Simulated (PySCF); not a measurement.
Species: C3H7FSi.
SMILES with atom numbers: `[CH3:1][C@@H:2]1[SiH2:3][C@@H:4]1[F:5]` (hydrogens: H6, H7, H8 on C1; H9 on C2; H10, H11 on Si3; H12 on C4)

Method used: PBE0-D3(BJ)/def2-SVP geometry optimisation, gas phase in PySCF.

(1) Give the optimised bond lengths and angles.

## Answers

(1) 
| bond | length (bohr) |
| --- | --- |
| C1–C2 | 2.858 |
| C2–Si3 | 3.554 |
| Si3–C4 | 3.555 |
| C4–F5 | 2.581 |
| C2–C4 | 2.888 |
| C1–H6, C1–H7, C1–H8 | 2.080 |
| C2–H9 | 2.076 |
| Si3–H10 | 2.802 |
| Si3–H11 | 2.806 |
| C4–H12 | 2.076 |

Bonds in one row agree within 0.02 bohr and their mean is given. A selection of angles:
| angle | degrees |
| --- | --- |
| C2–C1–H6 | 111.9 |
| H6–C1–H7 | 107.8 |
| C1–C2–Si3 | 121.1 |
| C1–C2–C4 | 117.8 |
| C1–C2–H9 | 113.7 |
| Si3–C2–C4 | 66.1 |
| Si3–C2–H9 | 116.7 |
| C4–C2–H9 | 112.9 |
| C2–Si3–C4 | 47.9 |
| C2–Si3–H10 | 116.4 |
| C2–Si3–H11 | 121.1 |
| C4–Si3–H10 | 117.2 |
| C4–Si3–H11 | 120.1 |
| H10–Si3–H11 | 116.6 |
| Si3–C4–F5 | 120.6 |
| Si3–C4–H12 | 120.3 |
| F5–C4–H12 | 111.0 |
| C2–C4–Si3 | 66.0 |
| C2–C4–F5 | 115.8 |
| C2–C4–H12 | 116.0 |

Torsions: C1–C2–Si3–C4 -109° (anticlinal); C2–Si3–C4–F5 107° (anticlinal); C1–C2–C4–Si3 114° (anticlinal).

Si3 (SiH2 silicon) has angles from 47.9° to 121.1°. The 3-membered ring C2–Si3–C4 has internal angles of 47.9° to 66.1°. Of the pairs four or more bonds apart, F5···H6 is among the closest relative to their van der Waals radii: 2.63 Å, 99 % of the sum of Bondi's values.

Point group: C1 (no symmetry element, even within 0.4 Å). PBE0-D3(BJ)/def2-SVP frequencies: not computed here.

Time: 37 s. Hardware: Arm Neoverse V1, one thread, no GPU, on a shared host. These figures are those of the optimisation.
